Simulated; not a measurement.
Total energies of In(OEt2)F3 (C₄H₁₀F₃InO) from the program at PBE0-D4/def2-TZVP, gas phase (1 Eh = 27.2114 eV = 2625.5 kJ/mol). The reference geometry is relaxed at PBE-D4/def2-SVP.

```tsv
state	geometry	energy (Eh)
charge 0 singlet	reference	-723.10894
charge 1 doublet	reference	-722.70175
charge 1 doublet	relaxed at PBE-D4/def2-SVP	-722.75074
free In atom (doublet)	–	-190.11398
free O atom (triplet)	–	-75.01860
free C atom (triplet)	–	-37.80537
free H atom (doublet)	–	-0.50104
free F atom (doublet)	–	-99.67617
```

In the def2 sets In takes a core potential; there is no spin–orbit coupling.

(1) Work out the vertical ionisation energy to the doublet.

(2) How much does the charge 1 doublet relax, and what is the adiabatic ionisation energy?

(3) What is the binding energy per atom against free atoms?

(1) E(charge 1 doublet) − E(charge 0 singlet) = -722.70175 − (-723.10894) = 0.40719 Eh = 11.08 eV. For comparison, −ε of the highest occupied level is 9.20 eV at this level, 1.88 eV less.

(2) Relaxation: -722.70175 − (-722.75074) = 0.04899 Eh = 1.33 eV. Adiabatic ionisation energy: 0.35820 Eh = 9.75 eV, without zero-point energy. Bonds change on the way (1 lost, 1 formed), so the relaxed form is another species. 

(3) Atoms: 1 × (-190.11398) + 1 × (-75.01860) + 4 × (-37.80537) + 10 × (-0.50104) + 3 × (-99.67617) = -720.39297 Eh. Binding: -720.39297 − (-723.10894) = 2.71597 Eh = 73.91 eV, or 3.89 eV for each of 19 atoms (no zero-point energy, no counterpoise term).

Cost: 3 timed runs behind this (PBE0-D4/def2-TZVP single point; inputs of 19 atoms) needed 1.9 to 4.3 s of wall time each, on one NVIDIA H100 GPU, with 2 threads of AMD EPYC 7R13. Launch command: `dft run in.yaml --threads 2 --pin off --events-out ev --progress --plain --max-ram 31744MiB --backend cuda --devices 0, --max-vram 18GiB`. The hosts and some GPUs were shared, and the program was a development build.
